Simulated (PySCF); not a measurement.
Molecule: SMILES C=Cc1ccccn1, C7H7N.

Bonds (- single, = double, # triple, : aromatic): C1=C2 1.337 Å, C2-C3 1.470 Å, C3:C4 1.403 Å, C4:C5 1.391 Å, C5:C6 1.391 Å, C6:C7 1.398 Å, C7:N8 1.324 Å, N8:C3 1.340 Å. C1 carries H9, H10; C2 carries H11; C4 carries H12; C5 carries H13; C6 carries H14; C7 carries H15. H9 is cis to C3; H10 is trans to C3.

Geometry PBE0-D3(BJ)/def2-SVP throughout; GIAO in PySCF 2.14.0 with density-fitted response routines, gas phase, one conformer, non-relativistic; equivalent atoms averaged; basis pcSseg-1.

(1) How do the shifts δ (against TMS at the same level) depend on the functional? (a selection of nuclei; ppm; last column core-seconds on shared hosts with different chips, so compare them loosely)

(2) Which nucleus among those listed moves most, in ppm?

## Answers

(1) 
```
functional           kind     C7     C5     C6   H15    H9   H14   H12   H11   H10  core-s
      BLYP            GGA  153.4  139.2  125.7  8.52  7.15  6.75  6.71  6.51  5.51      23
      BP86            GGA  152.6  138.6  125.0  8.63  7.27  6.87  6.82  6.63  5.66      44
      OPBE            GGA  146.5  132.9  119.8  8.73  7.27  6.97  6.92  6.74  5.75      22
     B97-D            GGA  148.4  134.5  120.9  8.53  7.16  6.77  6.73  6.52  5.55      23
     B3LYP  global hybrid  155.7  142.2  127.4  8.59  7.25  6.89  6.83  6.56  5.64      15
      PBE0  global hybrid  155.2  141.9  126.9  8.72  7.37  7.03  6.97  6.69  5.81      20
     B97-2  global hybrid  152.0  138.7  123.9  8.64  7.29  6.95  6.89  6.61  5.72      17
 BHandHLYP  global hybrid  158.0  145.5  128.3  8.66  7.36  7.00  6.94  6.59  5.77      30
```

(2) C5 (aromatic CH): from 132.9 ppm with OPBE to 145.5 ppm with BHandHLYP. The smallest spread is 0.21 ppm, at H15. Proton shifts span only some 12 ppm, so a few tenths of a ppm matter as much there as several ppm in carbon.
